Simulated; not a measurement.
The numbers below are computed, except where a source is named.
Fl, 114 electrons, occupied as [Rn] 5f14 6d10 7s2 7p2 (a chosen configuration; the ground configuration is not known).

Level of theory: Dirac Kohn-Sham, PBE, spin-unpolarised, spherical densities, finite nucleus; open shells fill j = l - 1/2 first; Fermi nuclear charge, rms radius 6.1 fm (estimated from 0.836 A^(1/3) + 0.57 fm) (a radial shooting solver on a logarithmic mesh with Libxc functionals).

Energy parts (eV):
part                       energy
total                 -1353664.04
kinetic                1973328.11
electron-nucleus      -3786734.91
Hartree                 479598.31
exchange-correlation    -19855.54

Orbitals (lengths in bohr, moments of r in powers of bohr):
orbital  occ.  eigenvalue (eV)      <r^2>
1s1/2       2        -200917.2  0.0001322
2s1/2       2        -41181.59   0.001869
2p1/2       2        -40230.38   0.001187
2p3/2       4        -28217.14   0.002335
3s1/2       2        -11077.88    0.01242
3p1/2       2        -10589.71    0.01077
3p3/2       4        -7676.596    0.01675
3d3/2       4        -6890.052    0.01222
3d5/2       6        -6404.213    0.01373
4s1/2       2        -3190.561    0.05586
4p1/2       2        -2946.373    0.05390
4p3/2       4        -2111.700    0.07780
4d3/2       4        -1727.626    0.07358
4d5/2       6        -1595.580    0.08029
4f5/2       6        -1092.261    0.06831
4f7/2       8        -1053.188    0.07124
5s1/2       2        -840.6288     0.2148
5p1/2       2        -729.6770     0.2215
5p3/2       4        -487.8353     0.3156
5d3/2       4        -325.1310     0.3532
5d5/2       6        -291.3296     0.3857
5f5/2       6         -98.3777     0.5151
5f7/2       8         -91.0080     0.5399
6s1/2       2        -157.9405     0.8746
6p1/2       2        -116.8088     0.9881
6p3/2       4         -64.2848      1.526
6d3/2       4         -17.0456      2.578
6d5/2       6         -12.7866      3.030
7s1/2       2         -13.1880      5.540
7p1/2       2          -4.9199      9.252
7p3/2       0          -1.4051      23.29

The highest occupied level is 7p1/2 at -4.920 eV. The density falls to 0.001 e/bohr^3 at r = 4.46 bohr.

Timing: the run behind this needed 2.6 s (wall time) on one thread (processor not recorded).
